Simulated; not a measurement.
Question: No3+, 99 electrons, occupied as [Rn] 5f13 (the NIST ground configuration). Calculated with a radial shooting solver on a logarithmic mesh with Libxc functionals: Dirac Kohn-Sham, BLYP, spin-unpolarised, spherical densities, point nucleus; open shells are shared between the two j in proportion to 2j + 1. Some entries of the table are withheld. Estimate them.

| orbital | occ. | eigenvalue (hartree) | <r> (bohr) | r(max) (bohr) |
|---|---|---|---|---|
| 1s1/2 | 2 | -5513.947 | 0.01157 | 0.006594 |
| 2s1/2 | 2 | -1073.463 | 0.04770 | 0.04101 |
| 2p1/2 | 2 | (1) | 0.03802 | 0.02829 |
| 2p3/2 | 4 | (2) | 0.04974 | 0.03864 |
| 3s1/2 | 2 | -280.2081 | 0.1251 | 0.1167 |
| 3p1/2 | 2 | -264.0900 | 0.1168 | 0.1073 |
| 3p3/2 | 4 | -207.5549 | 0.1377 | 0.1276 |
| 3d3/2 | 4 | -183.4477 | 0.1180 | 0.09729 |
| 3d5/2 | 6 | -172.7897 | 0.1240 | 0.1025 |
| 4s1/2 | 2 | -76.20250 | 0.2695 | 0.2587 |
| 4p1/2 | 2 | -68.76092 | 0.2665 | 0.2539 |
| 4p3/2 | 4 | -53.27609 | 0.3061 | 0.2920 |
| 4d3/2 | 4 | -41.90386 | 0.2992 | 0.2784 |
| 4d5/2 | 6 | -39.19611 | 0.3103 | 0.2888 |
| 4f5/2 | 6 | -24.20829 | 0.2921 | 0.2400 |
| 4f7/2 | 8 | -23.44718 | 0.2974 | 0.2444 |
| 5s1/2 | 2 | -18.48212 | 0.5451 | 0.5240 |
| 5p1/2 | 2 | -15.38845 | 0.5607 | (3) |
| 5p3/2 | 4 | -11.30229 | 0.6434 | (4) |
| 5d3/2 | 4 | -6.87016 | 0.6996 | 0.6419 |
| 5d5/2 | 6 | -6.27123 | 0.7275 | 0.6651 |
| 6s1/2 | 2 | -3.44263 | 1.194 | 1.092 |
| 6p1/2 | 2 | -2.50554 | 1.321 | 1.179 |
| 6p3/2 | 4 | -1.85549 | 1.583 | 1.395 |
| 5f5/2 | 5.57143 | (5) | 0.9950 | 0.7739 |
| 5f7/2 | 7.42857 | (6) | 1.027 | 0.7905 |

Answer: 
(1) 2p1/2 eigenvalue (hartree): -1037.631
(2) 2p3/2 eigenvalue (hartree): -798.7134
(3) 5p1/2 r(max) (bohr): 0.5340
(4) 5p3/2 r(max) (bohr): 0.6092
(5) 5f5/2 eigenvalue (hartree): -1.37733
(6) 5f7/2 eigenvalue (hartree): -1.28677

Run time: the calculation behind this needed 0.25 s of wall time on one thread (processor not recorded).
